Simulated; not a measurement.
Reactions of CH4ClIn, SMILES `[CH3][InH][Cl]`.

Calculated with an electronic-structure code (gas phase, PBE0-D4/def2-TZVP geometries, no zero-point term in ΔE). CCSD(T)/CBS is the MP2 limit (def2-TZVPP, def2-QZVPP) plus CCSD(T) − MP2 in def2-TZVPP, frozen cores. This one scheme is used for every species, atoms too. Double bonds are as drawn, so ΔE can hold a change between cis and trans. Functionals use def2-TZVPP. B3LYP here is the variant with VWN-RPA as its local correlation; programs differ in this. No spin–orbit coupling; open shells (•) take unrestricted orbitals. def2 core potentials past Kr. For Ge, In, Se outer-core shells are correlated without core-valence functions, so the limit isn't a true one: a few kJ/mol of doubt a bond, and 10 to 20 or more in all where bonds break to atoms. Scalar relativity is left out up to krypton. One conformer a species, not always the lowest.

```
                                                                               reaction  B3LYP-D4 (eV)  HF/CBS(def2) (eV)
                            `[CH3][InH][Cl]` + fluoromethane → `[CH3][InH][CH2]F` + HCl           1.85               2.14
                                               `[CH3][InH][Cl]` → H• + `[CH3][In][Cl]`•           2.96               2.28
                               `[CH3][InH][Cl]` + silanol → `[CH3][InH][O][SiH3]` + HCl           0.74               0.90
                   `[CH3][InH][Cl]` + `F/C=C/C(F)F` → `[CH3][InH]/[CH]=C\F` + `FC(F)Cl`           1.77               2.04
                                             `[CH3][InH][Cl]` → `[CH3]`• + `[Cl][InH]`•           2.65               1.73
                                    `[CH3][InH][Cl]` → `[CH2]` (triplet) + `[Cl][InH2]`           4.74               3.22
            `[CH3][InH][Cl]` + `N#[C][GeH2][SH]` → `[CH3][InH][C]#N` + `[SH][GeH2][Cl]`           0.30               0.28
`[CH3][InH][Cl]` + `[SiH3][CH2][GeH2][SH]` → `[CH3][InH][CH2][SiH3]` + `[SH][GeH2][Cl]`           0.72               0.76
                                       `[CH3][InH][Cl]` + H₂Se → `[Cl][InH][SeH]` + CH₄          -1.39              -1.47
            `[CH3][InH][Cl]` + `[Cl][GeH2][Cl]` → `[CH3][GeH]([Cl])[Cl]` + `[Cl][InH2]`          -0.18              -0.21
```

Task: Give the CCSD(T)/CBS values in the same order. (An estimate is asked.)

Result: The calculation gave: 1.84, 3.17, 0.70, 1.75, 3.00, 4.87, 0.31, 0.72, -1.37, -0.16 eV.

Largest T1 diagnostic: 0.018, for `[Cl][InH]`•.

Wall times of runs on species here (2 to 13 atoms): PBE0-D4/def2-TZVPP single point (24 runs), 0.2 to 6.5 s each on 2 to 4 threads; CCSD(T)/def2-QZVPP single point (8 runs), 0.95 to 19 s each on 2 to 4 threads, plus one NVIDIA H100 GPU for one of the runs; MP2/def2-QZVPP single point (16 runs), 3.8 to 33 s each on 2 to 4 threads, plus one NVIDIA H100 GPU for one of the runs; PBE0-D4/def2-TZVP vibrational analysis (21 runs), 1.5 s to 3.4 min each on 2 to 4 threads, plus one NVIDIA H100 GPU for one of the runs. They ran on various AMD EPYC, Arm Neoverse and Intel Xeon processors (where recorded). Some hosts and some GPUs were shared, so the times are rough. The program was a development build.
